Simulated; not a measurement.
CH3F3GeO, SMILES `C[O][Ge]([F])([F])[F]`, 9 atoms. Total charge 0; spin multiplicity 1. Correlated methods include outer-core shells of Ge, which these sets cover unevenly. Scalar relativity is left out up to krypton. Hardware: A = 2 threads of a server CPU on a shared host; B = 2 threads of an AMD EPYC 7R13 on a shared host and a share of an NVIDIA H100 80 GB. Correlated methods freeze the cores.

Problem. How many basis functions does each run have, and how long does it take? RHF-CCSD(T)/def2-SVP energy [A]; RKS PBE0-D4/def2-TZVP relaxation (6 steps) [B]; RHF-MP2/def2-QZVPP energy [B]; RKS r2SCANh-D4/def2-TZVPP energy [A]; RKS ωB97M-V/def2-TZVPP energy and forces [A]; RHF-CCSD(T)/def2-TZVPP energy [B]; RKS r2SCAN0-D4/def2-TZVPP energy [A]; RKS HSE06 (plane-wave form)-D4/def2-TZVPP energy [A]. (An estimate is asked.)

Solution. Computed: Other jobs shared the machine, so times are rough.

| level | job | functions | wall time | peak host memory (GiB) |
| --- | --- | --- | --- | --- |
| RKS r2SCAN0-D4/def2-TZVPP | energy [A] | 245 | 14 s | 0.73 |
| RKS HSE06 (plane-wave form)-D4/def2-TZVPP | energy [A] | 245 | 15 s | 0.74 |
| RKS r2SCANh-D4/def2-TZVPP | energy [A] | 245 | 16 s | 0.71 |
| RKS ωB97M-V/def2-TZVPP | energy and forces [A] | 245 | 34 s | 0.92 |
| RHF-CCSD(T)/def2-SVP | energy [A] | 117 | 39 s | 0.72 |
| RHF-CCSD(T)/def2-TZVPP | energy [B] | 245 | 71 s | 0.82 |
| RHF-MP2/def2-QZVPP | energy [B] | 464 | 110 s | 1 |
| RKS PBE0-D4/def2-TZVP | relaxation (6 steps) [B] | 221 | 2.1 min | 0.88 |
